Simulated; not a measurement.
A made-up structure of C$_{2}$H$_{2}$OSe, singlet:

```csv
atom,x (Å),y (Å),z (Å)
C1,1.3816,-0.2627,0.2879
C2,0.3779,-0.4838,0.2871
Se3,-1.1365,-0.8846,0.3551
O4,-1.4224,0.4053,-0.8695
H5,2.2684,-0.0675,0.2796
H6,-1.4689,1.2933,-0.3402
```

It is relaxed with PBE-D4/def2-SVP and then PBE0-D4/def2-TZVP. Atoms count as bonded within 1.22 times the sum of their covalent radii (H–H: 0.88 Å). The end point is not checked to be a true minimum.

(1) Does its bonding change? (Judge from chemistry; the calculation decides.)

Results:

(1) Computed: No: no bond forms or breaks.

Where it ends: The first stage lowers the energy by 5.52 eV in 9 steps. It ends as C₂H₂OSe ([CH][C][Se][OH]):
```xyz
6
angstrom
C 1.7026 -0.3319 0.3604
C 0.5069 -0.4809 0.2997
Se -1.2883 -0.7694 0.2763
O -1.7985 0.4771 -0.9109
H 2.7588 -0.2023 0.4039
H -1.8815 1.3075 -0.4294
```

Labels in which every atom is bracketed show which atoms are joined, not bond orders.

For scale, one of the runs: PBE0-D4/def2-TZVP relaxation, 153 basis functions, launched by `dft run in.yaml --threads 2 --pin off --events-out ev --progress --plain --max-ram 4352MiB`. The run took about 13 s on 2 CPU threads of an Intel Xeon 6975P-C (shared host).
